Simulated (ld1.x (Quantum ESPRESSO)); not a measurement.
Zn (Z = 30): PAW pseudisation with PBE, scalar-relativistic reference atom.

Input for ld1.x (Quantum ESPRESSO) 7.5:

```
&input
   title='Zn', zed=30., rel=1, dft='PBE', iswitch=3,
   config='[Ar] 3d10 4s1 4p0',
   nld=2, rlderiv=3.05, eminld=-3.0, emaxld=5.0, deld=0.02
 /
 &inputp
   pseudotype=3, lpaw=.true., tm=.true., lloc=-2, rcloc=2.00,
   nlcc=.true., rcore=2.00,
   which_augfun='GAUSS', rmatch_augfun=1.75,
   file_pseudopw='Zn.UPF', file_wfcaegen='ae.wfc', file_wfcncgen='nc.wfc', file_beta='beta', file_chi='chi', file_wfcusgen='us.wfc'
 /
4
4S  1  0   1.00   0.00  2.10  2.30  0.0
4S  1  0   0.00   0.05  2.10  2.30  0.0
4P  2  1   0.00   0.00  2.05  2.80  0.0
4P  2  1   0.00   0.50  2.05  2.80  0.0
 &test
   configts(1)='4s1 4p0'
 /
```

Command:

```bash
ld1.x < Zn.in > Zn.out
```

Resulting log (shortened: banner, matrices, multipoles, cross overlaps and the repeated all-electron block are left out):

```
[... start of the log left out ...]
     s(3P/3P) =  1.000000  <r> =   0.7137  <r2> =    0.6021  r(max) =   0.5908
     s(3D/3D) =  1.000000  <r> =   0.8969  <r2> =    1.0766  r(max) =   0.5691
     s(4S/4S) =  1.000000  <r> =   2.4011  <r2> =    6.6447  r(max) =   1.9864
     s(4P/4P) =  1.000000  <r> =   3.1548  <r2> =   11.5875  r(max) =   2.5505

     ------------------------ End of All-electron run ------------------------

     --------------------- Generating PAW atomic setup --------------------

      Generating local potential from pseudized AE potential:
      Matching radius rcloc =   2.0000
      Enforcing V''(0)=0 (lloc=-2)

      Local pseudo, rcloc= 2.011 Estimated cut-off energy=     7.68 Ry

      Computing core charge for nlcc:

       r > 2.01 : true rho core
       r < 2.01 : rho core = a sin(br)/r    a=   0.97  b=   1.33

      Integrated core pseudo-charge :   1.98
      Wfc-us  4S rcutus= 2.279  Estimated cut-off energy=     8.92 Ry
      Wfc-us  4S rcutus= 2.279  Estimated cut-off energy=    11.52 Ry
      Wfc-us  4P rcutus= 2.784  Estimated cut-off energy=     9.79 Ry
      Wfc-us  4P rcutus= 2.784  Estimated cut-off energy=    13.39 Ry

     Required augmentation: GAUSS   radius:    1.750000
     Message from routine us2paw:
     GAUSS augmentation functions are ususally harder than BESSEL; use BESSEL instead unless you have discontinuity in local potential

 %%%%%%%%%%%%%%%%%%%%%%%%%%%%%%%%%%%%%%%%%%%%%%%%%%%%%%%%%%%%%%%%%%%%%%%%%%%%%%
     Error in routine new_paw_hamiltonian (1):
     negative rho
 %%%%%%%%%%%%%%%%%%%%%%%%%%%%%%%%%%%%%%%%%%%%%%%%%%%%%%%%%%%%%%%%%%%%%%%%%%%%%%

     stopping ...
```

The run stopped because the spherical valence density built from the smooth waves and the augmentation charge turned negative at some radius.

The run took about 0.16 s on one core of a shared server CPU.
